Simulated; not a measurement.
Energy difference R1 + R2 → P1 + P2, each structure at its B3LYP-D3(BJ)/def2-TZVP stationary point, reached from a drawn start (curvature not checked).
R1: Cl4Ti (SMILES [Cl][Ti]([Cl])([Cl])[Cl]), charge 0, multiplicity 1.
P1: Cl3H2NTi (SMILES [NH2][Ti]([Cl])([Cl])[Cl]), charge 0, multiplicity 1.
R2: NH3 (SMILES N), charge 0, multiplicity 1.
P2, HCl (SMILES Cl) (charge 0, multiplicity 1):
```xyz
2

Cl     0.6410     0.0000     0.0000
H     -0.6410     0.0000     0.0000
```

P less R. No zero-point or thermal terms; no spin–orbit coupling.

Cores are frozen in the correlated methods, Ti 3s and 3p included.

Codes used: unnamed code (Gaussian orbitals). Each number belongs to the level named beside it.

Problem. Predict the reaction energy from MP2/def2-TZVPPD.

Solution. 75 kJ/mol

Problem. Give the reaction energy at the level CCSD(T)/def2-TZVPPD.

Solution. 67 kJ/mol

Problem. Estimate the reaction energy that HF/def2-TZVPPD returns for this input.

Solution. 61 kJ/mol

The program is a code for electronic structure.
